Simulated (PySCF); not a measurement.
C₂H₁₀AlP (SMILES P.[CH3][AlH][CH3]), singlet, at a GFN2-xTB geometry (such geometries of metal compounds can be far from the true shape). Base run: PBE/6-31G, polarisability (PySCF).

PySCF was given this input:
```python
from pyscf import gto, scf, dft
from pyscf.prop import polarizability

mol = gto.Mole()
mol.atom = '''
    Al   -0.451230   -0.090738    0.739907
    H    -1.346534   -1.329154    0.333554
    C     1.185519   -0.535119    1.788510
    H     1.405303   -1.609995    1.756412
    H     1.110349   -0.274678    2.850226
    H     2.087100   -0.028333    1.420599
    C    -1.322762    1.690584    0.531791
    H    -1.619360    2.147507    1.482566
    H    -2.238655    1.623442   -0.069313
    H    -0.683695    2.430310    0.032354
    P     0.449186   -0.418378   -1.637493
    H     0.700860   -1.776978   -1.668616
    H     1.249887   -0.137795   -2.738687
    H    -0.713603   -0.521866   -2.377301
'''
mol.basis = '6-31g'
mol.charge = 0
mol.spin = 0
mol.verbose = 4
mol.build()

mf = dft.RKS(mol)
mf.xc = 'pbe'
mf.kernel()
alpha = mf.Polarizability().polarizability()[2, 2]
print('alpha_zz =', alpha)
```

Q: The base was run again with changes. Order these runs by alpha_zz (bohr³), lowest first: functional = lda,vwn | basis = 6-31G* | basis = STO-3G | functional = pbe0 | functional = camb3lyp.

A: basis = STO-3G (alpha_zz (bohr³) 38.43), functional = camb3lyp (alpha_zz (bohr³) 70.57), functional = pbe0 (alpha_zz (bohr³) 72.74), functional = lda,vwn (alpha_zz (bohr³) 77.61), basis = 6-31G* (alpha_zz (bohr³) 78.86)

Finite-field rows take the second difference of the energy in a field along z; a small field with loose convergence shows SCF noise divided by the square of the field, and a large one adds hyperpolarisability.
